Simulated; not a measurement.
Species: Ba XXXVII. Configuration: [Ar] 3d2 (the NIST ground configuration).

Method: scalar-relativistic Kohn-Sham, BLYP, spin-polarised, spherical densities, finite nucleus; open shells are filled with parallel spins first (spin-orbit coupling, left out, can overturn this in heavy ions); Fermi nuclear charge, rms radius 4.8378 fm; computed with a radial shooting solver on a logarithmic mesh with Libxc functionals.

Energy parts (eV):
total: -194419.05
kinetic: 206605.79
electron-nucleus: -430181.44
Hartree: 32813.54
exchange-correlation: -3656.94

Orbitals (lengths in bohr, moments of r in powers of bohr):
| orbital | occ. | eigenvalue (eV) | <r> | <1/r> |
|---|---|---|---|---|
| 1s up | 1 | -39145.74 | 0.02558 | 60.69 |
| 1s down | 1 | -39145.66 | 0.02558 | 60.69 |
| 2s up | 1 | -7731.908 | 0.1089 | 14.07 |
| 2s down | 1 | -7723.821 | 0.1088 | 14.08 |
| 2p up | 3 | -7135.997 | 0.09536 | 13.36 |
| 2p down | 3 | -7129.853 | 0.09527 | 13.37 |
| 3s up | 1 | -2814.641 | 0.2715 | 5.502 |
| 3s down | 1 | -2805.677 | 0.2718 | 5.489 |
| 3p up | 3 | -2626.986 | 0.2651 | 5.264 |
| 3p down | 3 | -2617.651 | 0.2655 | 5.251 |
| 3d up | 2 | -2394.688 | 0.2357 | 5.031 |
| 3d down | 0 | -2382.978 | 0.2362 | 5.023 |

The highest occupied level is 3d up at -2394.7 eV. For comparison, the ionisation energy in NIST's Atomic Spectra Database is 2452 eV (theoretical). In exact Kohn-Sham theory the highest level is minus the ionisation energy, but local and semilocal functionals leave it too shallow, through self-interaction and a potential that decays too fast; potentials with the right tail come closer. The electron density at the nucleus is 3.345e+05 e/bohr^3 (large components only). The density falls to 0.001 e/bohr^3 at r = 0.81 bohr.

Cost: the run behind this took 0.13 s (wall time) on one thread (processor not recorded).
